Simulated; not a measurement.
Computed with an electronic-structure code on PBE0-D4/def2-TZVP structures; ΔE is electronic, products minus reactants. CCSD(T)/CBS is the MP2 limit (def2-TZVPP, def2-QZVPP) plus CCSD(T) − MP2 in def2-TZVPP, frozen cores. This one scheme is used for every species. Functionals use def2-TZVPP. B3LYP here is the variant with VWN-RPA as its local correlation; programs differ in this. Each species was taken in one conformer, which may not be the lowest.

Consider the substitution at a C–Si bond: `BCC(C)[SiH3]` + NH₃ → `BCC(C)N` + SiH₄.

CCSD(T)/CBS gives +50.7 kJ/mol.

Task: Another level gave +33.7 kJ/mol. Which?
A. HF/def2-TZVPP
B. B3LYP/def2-TZVPP
C. MP2/def2-TZVPP
D. PBE/def2-TZVPP

Result: A. HF/def2-TZVPP 33.7, PBE 46.2, B3LYP 41.4, MP2/def2-TZVPP 52.4 kJ/mol.

Largest T1 diagnostic among the species: 0.011.

The D4 term adds +6.3 kJ/mol with B3LYP and +3.6 kJ/mol with PBE0; it sums over pairs of atoms, weighted by their polarisabilities, and B3LYP, whose exchange is more repulsive, gets the larger term. In def2-TZVPP, CCSD(T) changes the Hartree–Fock value by +13.1 kJ/mol (the triples alone add +1.5 kJ/mol) and MP2 changes it by +18.7 kJ/mol.

CCSD(T)/CBS has its own doubt, a few kJ/mol and more with outer-core shells, so smaller differences from it don't rank the levels.

Wall times of runs on species here (4 to 16 atoms): PBE0-D4/def2-TZVPP single point (4 runs), 0.45 to 3.9 s each; CCSD(T)/def2-TZVPP single point (4 runs), 1 s to 17 min each. They ran on 2 to 4 threads of various AMD EPYC and Arm Neoverse processors (where recorded). Some hosts were shared, and the program was a development build.
